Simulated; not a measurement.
Zn II, 29 electrons, occupied as [Ar] 3d10 4s0.75 5s0.25 (fractional occupations, a model configuration). All-electron calculation, scalar-relativistic Kohn-Sham, PBE, spin-polarised, spherical densities, finite nucleus; open shells are filled with parallel spins first; Fermi nuclear charge, rms radius 3.9283 fm. Program: a radial shooting solver on a logarithmic mesh with Libxc functionals.

Unscreened Slater integrals over Kohn-Sham orbitals (hartree). They are taken over the spin-up orbitals.

integral       value
F0(5s,5s)    0.14210
F0(5s,4s)    0.18090
G0(5s,4s)   0.011243
F0(5s,3d)    0.19486
G2(5s,3d)  0.0068869
F0(5s,3p)    0.19650
G1(5s,3p)  0.0041582
F0(4s,4s)    0.38280
F0(4s,3d)    0.48520
G2(4s,3d)   0.057345
F0(4s,3p)    0.49597
G1(4s,3p)   0.027287
F0(3d,3d)     1.0470
F2(3d,3d)    0.47292
F4(3d,3d)    0.29211
F0(3d,3p)     1.1436
F2(3d,3p)    0.53130
G1(3d,3p)    0.65609
G3(3d,3p)    0.39611
F0(3p,3p)     1.2670
F2(3p,3p)    0.63124

The calculation behind this needed 0.21 s of wall time on one thread (processor not recorded).
